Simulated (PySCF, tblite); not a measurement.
Isomers of C4H12FNSi2, one GFN2-xTB conformer each. Single-point energies are computed at PBE0/pcSseg-1 (PySCF, gas phase, no added dispersion term), electronic only.

| SMILES | GFN2-xTB relative energy (kJ/mol) |
| --- | --- |
| F[SiH2]N(C[SiH3])C1CC1 | 0.0 |
| FC[Si@]1(C[SiH3])CCN1 | 249.5 |

Conformers: `[F:1][SiH2:2][N:3]([CH2:4][SiH3:5])[CH:6]1[CH2:7][CH2:8]1` with F1–Si2–N3–C4 22°, Si2–N3–C4–Si5 94°, Si2–N3–C6–C7 -70°; `[F:1][CH2:2][Si@:3]1([CH2:4][SiH3:5])[CH2:6][CH2:7][NH:8]1` with F1–C2–Si3–C4 23°, C2–Si3–C4–Si5 64°, C2–Si3–C6–C7 -113°, Si3–C6–C7–N8 8°, C6–C7–N8–Si3 -10°, C2–Si3–N8–C7 124°.

Problem. What does PBE0/pcSseg-1 give for the same structures?

Solution. 
| SMILES | PBE0/pcSseg-1 E (Eh) | PBE0/pcSseg-1 (kJ/mol) | GFN2-xTB (kJ/mol) | point group |
| --- | --- | --- | --- | --- |
| F[SiH2]N(C[SiH3])C1CC1 | -892.59302 | 0.0 | 0.0 | C1 |
| FC[Si@]1(C[SiH3])CCN1 | -892.57871 | 37.6 | 249.5 | C1 |

Both levels put the same isomer lowest. As drawn, the lower has a three-membered ring and an Si–F bond, which the higher lacks; the higher has a four-membered ring and an N–H bond, which the lower lacks.

Problem. Which frontier levels, dipoles and rotational constants go with these structures?

Solution. 
```
                SMILES  HOMO (eV, PBE0/pcSseg-1)  LUMO (eV)  dipole (D)       A, B, C (MHz)
F[SiH2]N(C[SiH3])C1CC1                     -6.21       0.31        2.17   1412, 1309, 772.3
 FC[Si@]1(C[SiH3])CCN1                     -6.61       0.54        1.83  1764, 999.9, 759.3
```

Problem. What happens when harmonic zero-point energies from GFN2-xTB frequencies are added?

Solution. 
```
                SMILES  ZPE (kJ/mol)  electronic (kJ/mol)  with ZPE (kJ/mol)
F[SiH2]N(C[SiH3])C1CC1         388.4                  0.0                0.0
 FC[Si@]1(C[SiH3])CCN1         396.3                 37.6               45.5
```

The zero-point energies span 7.9 kJ/mol. The order is unchanged.

Wall time of the runs with 20 atoms in the input: PBE0/pcSseg-1 NMR shielding in PySCF (2 runs), 52 to 66 s each. They ran on one thread of Arm Neoverse N1 or Arm Neoverse V1. The hosts were shared with other jobs, which can slow a run.
